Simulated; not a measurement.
Results at the PBE0-D4/def2-TZVP geometry: size of the dipole moment (ωB97M-V/def2-TZVPP) 3.89 D; HOMO–LUMO gap (B3LYP/def2-TZVPP) 6.99 eV; LUMO energy (B3LYP/def2-TZVPP) -0.43 eV.

Each molecule was computed in one conformer, which needn't be the lowest.

(1) Which molecule gave them?
A. `OB(F)[NH][GeH3]`
B. `BC1=CB1`
C. `F/C=N/[SiH2]F`
D. `N=C(N)Br`

Results:

(1) D. The others give `F/C=N/[SiH2]F`: 0.78, 7.28, -1.17; `BC1=CB1`: 1.68, 6.76, -0.98; `OB(F)[NH][GeH3]`: 0.38, 7.58, 0.04.

B3LYP here is the variant with VWN-RPA as its local correlation; programs differ in this.

Wall-clock times of runs on species here: PBE0-D4/def2-TZVP vibrational analysis (3 runs), 52 s to 2.3 min each. They ran on 2 to 4 threads of AMD EPYC 7B13 or Arm Neoverse V1 (where recorded). Some shared hosts; development build.
